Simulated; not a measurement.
Task: Excited configurations of Pu+: one electron is placed in a higher orbital outside [Rn] 5f6. The ground configuration is [Rn] 5f6 7s1. Method: scalar-relativistic Kohn-Sham, r2SCAN, spin-polarised, spherical densities, finite nucleus; open shells are filled with parallel spins first (spin-orbit coupling, left out, can overturn this in heavy ions); meta-GGA in the generalised Kohn-Sham scheme; Fermi nuclear charge, rms radius 5.8948 fm; computed with a radial shooting solver on a logarithmic mesh with Libxc functionals. Excitation = E - E(ground); binding = E(ion) - E, where the ion is the core of charge +2; n* = 2/sqrt(2 binding) in atomic units, and the quantum defect is n - n*.

outer orbital  excitation (eV)  binding (eV)     n*  quantum defect  eigenvalue (eV)  <r> (bohr)
6d                       2.085         9.691  2.370           3.630           -6.398       3.079
6f                       8.354         3.422  3.988           2.012           -2.438       8.917
7p                       3.959         7.817  2.639           4.361           -6.099       5.045

Estimate the row for 7d.

Result: excitation (eV) 7.278; binding (eV) 4.498; n* 3.478; quantum defect 3.522; eigenvalue (eV) -3.399; <r> (bohr) 7.926. The Delta-SCF ionisation energy is 11.776 eV (NIST Atomic Spectra Database: 11.5 eV, semi-empirical). Self-interaction in the functional shifts the binding energies and quantum defects, so they are the method's values and not measured ones. Open shells are spherical and high-spin; term and fine-structure splittings are not resolved. Spin-orbit splitting is averaged out at the scalar-relativistic level.

Timing: 6 timed runs behind this needed 0.26 to 0.41 s of wall time each (median 0.28 s), on one thread (processor not recorded).
